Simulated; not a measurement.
Cost against result

Saddle point of C$_{3}$H$_{7}$Si, doublet (C₃H₄ (C#CC) + SiH₃ → C₃H₇Si ([CH3][C][CH][SiH3]); bonds formed: C1–Si4), PBE0-D4/def2-TZVP structure:

```xyz
11
angstrom
C 0.2923 -1.2608 0.8095
C 0.9608 -0.6332 0.0162
C 1.6211 0.2355 -0.9319
Si -1.8631 0.2696 0.7121
H -0.0452 -1.9934 1.5060
H 1.2597 1.2629 -0.8265
H 2.7024 0.2394 -0.7720
H 1.4293 -0.0907 -1.9565
H -2.1306 -0.0846 -0.7076
H -1.0524 1.5171 0.7651
H -3.1745 0.5381 1.3854
```

Barriers are electronic and count from the start structure reached by relaxing down the imaginary mode. Spin–orbit coupling is left out.

Basis: as named in each row; cores frozen in the correlated methods; orbitals are unrestricted. B3LYP uses VWN-RPA correlation. Extrapolation: Hartree–Fock as exp(−7.88 √X), correlation as X^−2.97.

Times are rough, for one single point on 8 threads of a shared host (Oxide Virtual Turin-like).

The estimate by CCSD(T) at an estimated basis limit (MP2 extrapolated from triple and quadruple zeta, plus CCSD(T) − MP2 in triple zeta) is 17.7 kJ/mol.

```
      method       basis  time (s)  barrier (kJ/mol)  method less estimate
          HF      STO-3G   under 1              16.9                  -0.8
      PBE-D4      STO-3G   under 1             -11.0                 -28.7
       SPW92    def2-SVP   under 1             -10.2                 -27.9
      PBE-D4    def2-SVP   under 1               0.6                 -17.1
    B3LYP-D4       6-31G   under 1              12.5                  -5.2
     PBE0-D4    def2-SVP         1               7.1                 -10.6
       SPW92  def2-TZVPP         2             -10.2                 -27.9
      PBE-D4  def2-TZVPP         2              -0.2                 -17.8
     BLYP-D4  def2-TZVPP         2               4.5                 -13.1
    B3LYP-D4  def2-TZVPP         3               9.3                  -8.4
     wB97M-V    def2-SVP         3              13.8                  -3.8
     PBE0-D4  def2-TZVPP         3               5.7                 -11.9
    BHLYP-D4  def2-TZVPP         3              15.7                  -1.9
   r2SCAN-D4  def2-TZVPP         4               4.3                 -13.4
CAM-B3LYP-D4  def2-TZVPP         4              14.3                  -3.3
    PBE-QIDH  def2-TZVPP         4              14.4                  -3.2
  r2SCAN0-D4  def2-TZVPP         4               7.6                 -10.1
      B2PLYP  def2-TZVPP         5              15.7                  -2.0
      B97M-V  def2-TZVPP         5               8.8                  -8.9
     CCSD(T)    def2-SVP         6              24.7                   7.0
  RPA on PBE  def2-TZVPP         6              19.1                   1.4
     wB97X-V  def2-TZVPP         6              13.2                  -4.5
     wB97M-V  def2-TZVPP         6              12.9                  -4.7
         MP2  def2-QZVPP        17              38.3                  20.7
     CCSD(T)  def2-TZVPP        97              18.0                   0.4
```

All methods are single points on the PBE0-D4 structures; a negative value means that the method puts the saddle structure below the start.

The T1 diagnostic stays at or below 0.028. ⟨S²⟩ of the unrestricted Hartree–Fock references: 0.75 to 0.91 (a pure state has 0.75). The unrestricted reference is spin-contaminated, which hurts MP2 most.

Radical steps of this kind take place in plasma deposition and etching.

Labels in which every atom is bracketed show which atoms are joined, not bond orders.
